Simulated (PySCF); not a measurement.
Löwdin shares of the frontier orbitals

Compound: C₆H₈F₃P.
Z-matrix (Å and degrees, PBE0-D3(BJ)/def2-SVP geometry), rows numbered from 1:
```
C 
P   1  1.6668
C   2  1.8378  1  130.61
F   3  1.3391  2  117.73  1    98.27
C   3  1.3355  2  123.54  1   -76.41
F   5  1.3095  3  122.31  2    -5.03
F   5  1.3049  3  125.57  2   174.87
C   2  1.8104  1  121.73  3   146.13
C   8  1.5178  2   66.11  1   107.11
C   9  1.5046  2  119.21  8   111.41
H   1  1.0929  2  116.74  3    73.81
H   1  1.0928  2  116.97  3   -73.38
H   8  1.0940  2  117.59  9   111.13
H   8  1.0941  2  114.09  9  -109.84
H   9  1.0959  2  113.44  8  -107.22
H  10  1.0997  9  110.92  2    90.15
H  10  1.0997  9  110.51  2   -29.63
H  10  1.1020  9  110.35  2  -149.96
```

The calculation used PySCF 2.14.0, density-fitted response routines, TDDFT PBE0/def2-SVPD, vertical, gas phase, core orbitals frozen in the response.

Kohn–Sham orbitals with the atoms that hold most of them (Löwdin shares over 4%, at most four atoms; ? is withheld):

| orbital | ε (eV) | atoms |
| --- | --- | --- |
| HOMO-3 | -9.44 | C8 27%, C9 20%, C10 12%, P2 11% |
| HOMO-2 | -8.28 | P2 25%, C8 16%, C9 15%, C1 7% |
| HOMO-1 | -7.72 | C3 27%, C5 21%, F4 12%, F6 8% |
| HOMO | ? | ? |
| LUMO | -0.51 | ? |
| LUMO+1 | -0.19 | P2 20%, C3 14%, C5 11%, C9 8% |
| LUMO+2 | 0.35 | C5 24%, H15 11%, C3 10%, C9 8% |

Q: Give the leading atoms of the HOMO.

A: C1 (bonded to P and 2 H) 53%; P2 (bonded to 4 C) 18%; H12 (bonded to C) 6%; H11 (bonded to C) 6%. By element: carbon 53% or more, phosphorus 18%, hydrogen 13% or more.

Q: Give the leading atoms of the LUMO.

A: C3 (bonded to C, F and P) 21%; C5 (bonded to C and 2 F) 20%; P2 (bonded to 4 C) 16%; C1 (bonded to P and 2 H) 7%. By element: carbon 47% or more, phosphorus 16%.

Q: What is the HOMO energy, and the HOMO–LUMO gap?

A: ε(HOMO) = -5.62 eV; the gap is 5.11 eV (0.1879 hartree).

Q: The HOMO–LUMO gap is 5.11 eV. Where does the response calculation put the lowest singlet, and from which orbitals?

A: S1 is at 3.87 eV (f = 0.0085), 1.24 eV below the gap, made of HOMO→LUMO (73%), HOMO→LUMO+1 (25%). 

Q: One configuration dominates each of S1 and S2. Which, and how do the shares of the two leading atoms of either orbital change from the occupied to the empty one?

A: 
- S1 (3.87 eV, f 0.0085), HOMO→LUMO (73%): C1 53% → 7%, P2 18% → 16%, C3 at most 7% → 21%, C5 at most 7% → 20%
- S2 (4.22 eV, f 0.066), HOMO→LUMO+1 (72%): C1 53% → at most 9%, P2 18% → 20%, C3 at most 7% → 14%

Löwdin shares depend on the basis, the more so with diffuse functions.

Hardware: one thread of an Arm Neoverse N1, shared host with 64 logical CPUs at a one-minute load of 56. Cost: 4.6 min wall, 1.2 GiB resident at most.

One conformer stands for the species.
